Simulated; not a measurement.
Results of a calculation; reference values are marked as such.
Sg II, configuration [Rn] 5f14 6d3 7s1 7p1 (not the ground configuration).

Code: a radial shooting solver on a logarithmic mesh with Libxc functionals. Model: Dirac Kohn-Sham, LDA (Slater exchange, Perdew-Wang correlation), spin-unpolarised, spherical densities, finite nucleus; open shells fill j = l - 1/2 first; Fermi nuclear charge, rms radius 5.97 fm (estimated from 0.836 A^(1/3) + 0.57 fm).

Energy parts (eV):
part                       energy
total                 -1108201.98
kinetic                1494055.15
electron-nucleus      -2987607.21
Hartree                 401917.50
exchange-correlation    -16567.44

Orbitals (lengths in bohr, moments of r in powers of bohr; <r^-3> diverges for s and p1/2; r(max) is where P^2 peaks; r(90%) holds 90 % of the orbital's charge):
orbital,occ.,eigenvalue (eV),<r^-3>,r(90%),r(max),<r^4>
1s1/2,2,-165008.9,-,0.0206,0.006087,8.846e-08
2s1/2,2,-32659.51,-,0.0718,0.03847,0.00001103
2p1/2,2,-31738.15,-,0.0611,0.02597,5.931e-06
2p3/2,4,-23775.98,59860,0.0775,0.03694,0.00001510
3s1/2,2,-8611.857,-,0.175,0.1099,0.0003939
3p1/2,2,-8169.341,-,0.167,0.1005,0.0003222
3p3/2,4,-6268.888,15830,0.197,0.1219,0.0006326
3d3/2,4,-5571.466,2859,0.175,0.09253,0.0003854
3d5/2,6,-5224.703,1995,0.183,0.09793,0.0004607
4s1/2,2,-2380.621,-,0.363,0.2433,0.007515
4p1/2,2,-2168.752,-,0.361,0.2377,0.007336
4p3/2,4,-1639.352,4509,0.418,0.2776,0.01322
4d3/2,4,-1306.338,788.3,0.417,0.2637,0.01281
4d5/2,6,-1216.076,531.6,0.432,0.2743,0.01486
4f5/2,6,-777.2145,141.7,0.419,0.2260,0.01286
4f7/2,8,-751.3054,129.7,0.426,0.2306,0.01378
5s1/2,2,-584.5230,-,0.713,0.4887,0.1148
5p1/2,2,-493.0315,-,0.735,0.4954,0.1285
5p3/2,4,-347.8412,1227,0.854,0.5726,0.2346
5d3/2,4,-214.1232,188.7,0.936,0.5983,0.3352
5d5/2,6,-193.0396,124.3,0.976,0.6215,0.3963
5f5/2,6,-40.9359,21.21,1.32,0.6980,1.382
5f7/2,8,-37.2256,18.88,1.36,0.7128,1.573
6s1/2,2,-99.6810,-,1.53,1.001,2.451
6p1/2,2,-69.9874,-,1.69,1.067,3.601
6p3/2,4,-44.7336,196.9,2.08,1.277,8.121
6d3/2,3,-13.5867,15.22,3.16,1.649,43.19
6d5/2,0,-11.9699,9.209,3.40,1.755,57.72
7s1/2,1,-14.8699,-,4.01,2.441,111.6
7p1/2,1,-9.3001,-,4.93,2.908,252.3
7p3/2,0,-6.9032,19.21,5.96,3.581,539.4

The highest occupied level is 7p1/2 at -9.300 eV. The configuration is held as typed, so some empty levels lie below it. The electron density at the nucleus is 2.043e+07 e/bohr^3. The density falls to 0.001 e/bohr^3 at r = 4.61 bohr. Summed over all electrons, <r^2> = 74.99 bohr^2, which gives a Langevin (diamagnetic) susceptibility term of -59.4 x 10^-6 cm^3/mol.

Timing: the calculation behind this took 0.29 s (wall time) on one thread (processor not recorded).
